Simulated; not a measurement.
`CBI` + `O=CO` → `CBOC=O` + HI  (ligand exchange at a B–I bond)

Isolated molecules relaxed with PBE0-D4/def2-TZVP; ΔE leaves out vibrations. CCSD(T)/CBS adds triple-zeta CCSD(T) − MP2 to the extrapolated MP2 energy (def2 sets, frozen cores). This one scheme is used for every species. DFT in def2-TZVPP. HSE06 is defined as in plane-wave codes. Elements past krypton have def2 core potentials. For I outer-core shells are correlated without core-valence functions, which leaves a few kJ/mol of doubt a bond. One conformer a species, not always the lowest.

CCSD(T)/CBS gives -0.31 eV.

**Question.** Another level gave -0.27 eV. Which?
A. BHLYP-D4/def2-TZVPP
B. HSE06/def2-TZVPP
C. LC-ωPBE/def2-TZVPP
D. CAM-B3LYP/def2-TZVPP

**Answer.** B. HSE06 -0.27, LC-ωPBE -0.37, BHLYP-D4 -0.41, CAM-B3LYP -0.47 eV.

**Question.** What do rigid-rotor, harmonic-oscillator terms from PBE0-D4/def2-TZVP frequencies (298.15 K, 1 bar) make of the CCSD(T)/CBS value? (Estimate.)

**Answer.** The program gave: ΔZPE = -0.11 eV, ΔH = -0.40 eV, ΔS = -23 J/(mol·K), ΔG = -0.33 eV.

Largest T1 diagnostic among the species: 0.016.

In def2-TZVPP, CCSD(T) changes the Hartree–Fock value by +0.12 eV (the triples alone add +0.03 eV) and MP2 changes it by +0.21 eV. From PBE to PBE0 (25 % exact exchange), in def2-TZVPP and without D4, ΔE moves by −0.03 eV.

CCSD(T)/CBS has its own doubt, a few kJ/mol and more with outer-core shells, so smaller differences from it don't rank the levels.

Wall-clock times of runs on species here (2 to 10 atoms): PBE0-D4/def2-TZVPP single point (4 runs), 0.35 to 2.3 s each; LC-wPBE/def2-TZVPP single point (2 runs), 1.6 to 2.3 s each; PBE0-D4/def2-TZVP relaxation (4 runs), 2 to 38 s each; PBE0-D4/def2-TZVP vibrational analysis (4 runs), 3.6 s to 1.9 min each. They ran on 2 threads of AMD EPYC or Intel Xeon Platinum 8488C (where recorded). Some hosts were shared, so the times are rough. The program was a development build.
